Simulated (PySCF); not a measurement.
The vertical singlet excitations below were computed for one of the candidates. The calculation used TDDFT PBE0/def2-SVPD, vertical, gas phase, core orbitals frozen in the response (PySCF 2.14.0, density-fitted response routines). Geometries: PBE0-D3(BJ)/def2-SVP, one conformer each.

| state | E (eV) | f |
| --- | --- | --- |
| S1 | 4.04 | 0.0002 |
| S2 | 6.06 | 0.0097 |
| S3 | 6.45 | 0.0029 |
| S4 | 6.69 | 0.0028 |
| S5 | 6.92 | 0.0000 |
| S6 | 6.99 | 0.0053 |
| S7 | 7.10 | 0.012 |
| S8 | 7.19 | 0.026 |
| S9 | 7.23 | 0.045 |
| S10 | 7.37 | 0.016 |

Question: Which structure fits? All have the formula C5H10N2OSi.
A. `CCO[SiH2]n1ccnc1`
B. `C=N[Si@H](C)OCCC#N`
C. `N#C[Si@@H](O)N1CCCC1`

Answer: B. Its S1, at 4.04 eV, is the lowest among the candidates; the nearest of the others has S1 at 5.12 eV. S1 is HOMO→LUMO (98%). Löwdin shares by element: HOMO nitrogen 55% or more, carbon 16% or more, silicon 10%, hydrogen 6% or more; LUMO carbon 42% or more, nitrogen 31% or more, hydrogen 12% or more (atoms not listed hold the other 16%). At the same level the other candidates give, for their lowest levels:
- `CCO[SiH2]n1ccnc1`: 6.00 eV (f 0.045); 6.20 eV (f 0.008); 6.24 eV (f 0.001); 6.49 eV (f 0.073); 6.72 eV (f 0.006); T1 4.26 eV; HOMO -6.80, LUMO -0.02 eV
- `N#C[Si@@H](O)N1CCCC1`: 5.12 eV (f 0.032); 5.61 eV (f 0.049); 6.10 eV (f 0.003); 6.72 eV (f 0.006); 6.86 eV (f 0.005); T1 4.79 eV; HOMO -6.89, LUMO -0.66 eV

Shape of the structure used: `[CH2:1]=[N:2][Si@H:3]([CH3:4])[O:5][CH2:6][CH2:7][C:8]#[N:9]`: C1–N2–Si3–C4 -122°, N2–Si3–O5–C6 -23°, Si3–O5–C6–C7 -90°, O5–C6–C7–C8 67°.
Triplets come from the Tamm–Dancoff approximation.

Run times: 3 timed runs behind this (TDDFT PBE0/def2-SVPD; inputs of 19 atoms) took 5.7 to 9.6 min of wall time each, on one thread of AMD EPYC or Intel Xeon at 2.5 GHz. The hosts were shared with other jobs, which can slow a run.
